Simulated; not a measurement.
Ra+, 87 electrons, occupied as [Rn] 7s1. Calculated with a radial shooting solver on a logarithmic mesh with Libxc functionals: Dirac Kohn-Sham, PBEsol, spin-unpolarised, spherical densities, finite nucleus; Fermi nuclear charge, rms radius 5.7211 fm.

Spin-orbit splittings of the eigenvalues, e(l+1/2) - e(l-1/2), with zeta = 2 splitting/(2l+1) and mean radii in bohr:

shell  occ.  splitting (eV)  zeta (eV)  <r> j=l-1/2  <r> j=l+1/2
2p        6            3073       2049      0.04922      0.05890
3p        6           699.5      466.3       0.1481       0.1656
3d       10           145.1      58.05       0.1432       0.1484
4p        6           178.2      118.8       0.3430       0.3787
4d       10           33.11      13.24       0.3780       0.3889
4f       14           8.232      2.352       0.3851       0.3907
5p        6           39.18      26.12       0.7680       0.8495
5d       10           5.559      2.224       0.9793        1.010
6p        6           5.702      3.802        1.908        2.158

Cost: the run behind this needed 0.25 s (wall time) on one thread (processor not recorded).
